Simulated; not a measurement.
`C[SiH](F)[SiH2]F` + `N[SiH3]` → `F[SiH2]N[SiH3]` + `C[SiH2]F` at 700 K and 1 bar (cleavage of the Si–Si bond).

Computed with an electronic-structure code on PBE0-D4/def2-TZVP structures; ΔE is electronic, products minus reactants. CBS: MP2 limit from def2 TZ/QZ plus the TZ coupled-cluster correction, frozen cores. This one scheme is used for every species. Each species was taken in one conformer, which may not be the lowest.

```tsv
species	CCSD(T)/CBS energy (Eh)	H − E (kJ/mol)	S (J/(mol·K))
`C[SiH](F)[SiH2]F`	-819.53717	266.8	503.9
`N[SiH3]`	-346.80422	180.7	336.4
`F[SiH2]N[SiH3]`	-736.37696	238.4	454.4
`C[SiH2]F`	-430.00374	203.1	369.0
```

H − E and S are ideal-gas, rigid-rotor, harmonic terms from PBE0-D4/def2-TZVP, for one conformer and one mirror image of each species. 1 Eh = 2625.50 kJ/mol, R = 8.31446 J/(mol·K).

Problem. By hand: ΔE, ΔH, ΔS and ΔG.

Solution. ΔE = (-736.37696) + (-430.00374) − (-819.53717) − (-346.80422) = -0.03931 Eh = -103.2 kJ/mol. Δ(H − E) = 238.4 + 203.1 − 266.8 − 180.7 = -6.0, so ΔH = -109.2 kJ/mol. ΔS = 454.4 + 369.0 − 503.9 − 336.4 = -16.9 J/(mol·K). ΔG = -109.2 − 700 × (-16.9)/1000 = -97.4 kJ/mol.

Problem. By hand: the equilibrium constant, and the temperature at which ΔG would vanish if ΔH and ΔS stayed fixed.

Solution. log₁₀ K = −ΔG/(RT ln 10) = 7.3. ΔG = 0 at ΔH/ΔS = 6462 K, far beyond where these terms or the molecules hold.

ΔH outweighs TΔS. A doubt of 5 kJ/mol in ΔE shifts log₁₀ K by 0.4 here. Other conformers and mirror images would add mixing entropy, several J/(mol·K) or more a flexible species. Modes under 60 cm⁻¹, often nearly free rotors, make the harmonic entropy too high. These are equilibria of isolated gas molecules and say nothing of rates. Largest T1 diagnostic: 0.012 (customary marks: 0.02 for closed shells, 0.045 for open ones).

Wall times of runs on species here (7 to 11 atoms): PBE0-D4/def2-TZVP relaxation (4 runs), 4 to 21 s each on 2 to 4 threads, plus one NVIDIA H100 GPU for one of the runs; PBE0-D4/def2-TZVP vibrational analysis (4 runs), 15 s to 2.2 min each on 2 to 4 threads, plus one NVIDIA H100 GPU for one of the runs. They ran on various AMD EPYC and Arm Neoverse processors. The hosts and some GPUs were shared, so the times are rough. The program was a development build.
